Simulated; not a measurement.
All-electron atom: Rn+ in [Hg] 6p5 (the NIST ground configuration). Calculated with a radial shooting solver on a logarithmic mesh with Libxc functionals: scalar-relativistic Kohn-Sham, B86b exchange with PBE correlation, spin-unpolarised, spherical densities, finite nucleus; Fermi nuclear charge, rms radius 5.6915 fm.

Local quantities along the radius. ELF = 1/(1 + alpha^2) is the electron localisation function; alpha = (tau - tau_W)/tau_unif compares the Pauli kinetic energy density with that of the uniform gas; s = |grad rho|/(2 (3 pi^2)^(1/3) rho^(4/3)) is the reduced gradient; -r V(r) is the screened charge that the Kohn-Sham potential presents (atomic units); 4 pi r^2 rho is in e/bohr. tau is taken from the large components.

| r (bohr) | ELF | alpha | s | -r V(r) | 4 pi r^2 rho |
|---|---|---|---|---|---|
| 0.000915 | 1.000 | 0.02132 | 0.9613 | 85.53 | 13.80 |
| 0.001065 | 1.000 | 0.02242 | 0.8914 | 85.44 | 17.05 |
| 0.00124 | 0.999 | 0.02378 | 0.8314 | 85.33 | 20.97 |
| 0.001444 | 0.999 | 0.02547 | 0.7803 | 85.21 | 25.65 |
| 0.001681 | 0.999 | 0.02758 | 0.7375 | 85.06 | 31.19 |
| 0.001941 | 0.999 | 0.03009 | 0.7038 | 84.91 | 37.31 |
| 0.00226 | 0.999 | 0.03344 | 0.6753 | 84.72 | 44.71 |
| 0.002631 | 0.999 | 0.03775 | 0.6533 | 84.50 | 53.10 |
| 0.003062 | 0.998 | 0.04339 | 0.6377 | 84.25 | 62.40 |
| 0.003565 | 0.997 | 0.05089 | 0.6283 | 83.95 | 72.42 |
| 0.004117 | 0.996 | 0.06046 | 0.6249 | 83.64 | 82.31 |
| 0.004793 | 0.995 | 0.07435 | 0.6273 | 83.25 | 92.73 |
| 0.00558 | 0.991 | 0.09409 | 0.6356 | 82.81 | 102.6 |
| 0.006496 | 0.985 | 0.1229 | 0.6499 | 82.31 | 111.0 |
| 0.007502 | 0.974 | 0.1632 | 0.6685 | 81.77 | 117.2 |
| 0.008734 | 0.951 | 0.2278 | 0.6921 | 81.12 | 121.0 |
| 0.01017 | 0.903 | 0.3282 | 0.7165 | 80.38 | 121.7 |
| 0.01184 | 0.811 | 0.4834 | 0.7348 | 79.55 | 119.4 |
| 0.01378 | 0.663 | 0.7123 | 0.7346 | 78.61 | 115.1 |
| 0.01591 | 0.504 | 0.9921 | 0.7010 | 77.61 | 110.6 |
| 0.01853 | 0.379 | 1.281 | 0.6168 | 76.43 | 107.7 |
| 0.02157 | 0.334 | 1.411 | 0.4916 | 75.11 | 109.1 |
| 0.02511 | 0.375 | 1.292 | 0.3686 | 73.65 | 116.6 |
| 0.02923 | 0.487 | 1.026 | 0.2946 | 72.04 | 129.8 |
| 0.03376 | 0.616 | 0.7892 | 0.2818 | 70.37 | 145.0 |
| 0.0393 | 0.713 | 0.6342 | 0.3145 | 68.42 | 159.1 |
| 0.04575 | 0.743 | 0.5888 | 0.3734 | 66.27 | 165.5 |
| 0.05326 | 0.695 | 0.6622 | 0.4376 | 63.92 | 161.2 |
| 0.062 | 0.563 | 0.8817 | 0.4760 | 61.37 | 148.4 |
| 0.07161 | 0.413 | 1.192 | 0.4460 | 58.77 | 135.5 |
| 0.08336 | 0.350 | 1.364 | 0.3316 | 55.85 | 130.1 |
| 0.09705 | 0.430 | 1.152 | 0.2239 | 52.80 | 137.2 |
| 0.113 | 0.592 | 0.8296 | 0.2137 | 49.59 | 150.7 |
| 0.1315 | 0.700 | 0.6550 | 0.2860 | 46.23 | 156.8 |
| 0.1519 | 0.691 | 0.6690 | 0.3877 | 42.93 | 146.1 |
| 0.1768 | 0.535 | 0.9325 | 0.4735 | 39.35 | 120.8 |
| 0.2059 | 0.329 | 1.427 | 0.4247 | 35.70 | 97.72 |
| 0.2397 | 0.320 | 1.459 | 0.2323 | 32.07 | 91.79 |
| 0.279 | 0.516 | 0.9685 | 0.1524 | 28.54 | 101.2 |
| 0.3222 | 0.681 | 0.6849 | 0.2194 | 25.25 | 108.6 |
| 0.3751 | 0.715 | 0.6320 | 0.3478 | 21.94 | 100.7 |
| 0.4367 | 0.619 | 0.7851 | 0.4866 | 18.89 | 77.99 |
| 0.5084 | 0.422 | 1.171 | 0.5662 | 16.14 | 53.65 |
| 0.5918 | 0.314 | 1.479 | 0.4834 | 13.69 | 38.53 |
| 0.6835 | 0.413 | 1.193 | 0.3573 | 11.66 | 32.86 |
| 0.7957 | 0.605 | 0.8077 | 0.3610 | 9.770 | 29.86 |
| 0.9263 | 0.664 | 0.7118 | 0.4667 | 8.072 | 25.15 |
| 1.078 | 0.580 | 0.8502 | 0.5948 | 6.594 | 18.69 |
| 1.245 | 0.441 | 1.125 | 0.6771 | 5.417 | 13.06 |
| 1.45 | 0.359 | 1.338 | 0.6728 | 4.409 | 9.023 |
| 1.688 | 0.415 | 1.186 | 0.6261 | 3.635 | 6.701 |
| 1.965 | 0.571 | 0.8667 | 0.6531 | 3.046 | 5.175 |
| 2.287 | 0.689 | 0.6719 | 0.7933 | 2.586 | 3.808 |
| 2.642 | 0.707 | 0.6437 | 1.034 | 2.238 | 2.561 |
| 3.075 | 0.630 | 0.7667 | 1.437 | 1.941 | 1.451 |
| 3.58 | 0.454 | 1.097 | 2.088 | 1.710 | 0.6896 |
| 4.168 | 0.231 | 1.827 | 3.200 | 1.555 | 0.2699 |
| 4.852 | 0.074 | 3.537 | 5.259 | 1.444 | 0.08484 |
| 5.604 | 0.016 | 7.732 | 9.106 | 1.342 | 0.02239 |
| 6.524 | 0.002 | 21.42 | 17.86 | 1.236 | 0.004108 |
| 7.595 | 0.000 | 74.64 | 39.15 | 1.149 | 0.0005356 |

On this mesh the ELF has minima near r = 0.022, 0.083, 0.24, 0.59, 1.4 bohr, which separate the shells, and maxima near 0.046 (0.74), 0.13 (0.70), 0.38 (0.71), 0.93 (0.66), 2.6 (0.71).

Self-consistent cycle (total energy in hartree, residual of the potential): 1: -23539.40092, 1e+01; 2: -23547.44347, 6e+00; 3: -23548.68558, 1e+00; 4: -23548.48745, 2e-01; 5: -23548.49620, 4e-02; 6: -23548.50431, 6e-03; 7: -23548.50439, 3e-03; 8: -23548.50438, 7e-04; 9: -23548.50438, 4e-05; 10: -23548.50438, 2e-05; 11: -23548.50438, 2e-06; 12: -23548.50438, 8e-08; 13: -23548.50438, 3e-08; 14: -23548.50438, 1e-08.

Cost: the calculation behind this took 0.17 s on one thread (processor not recorded).
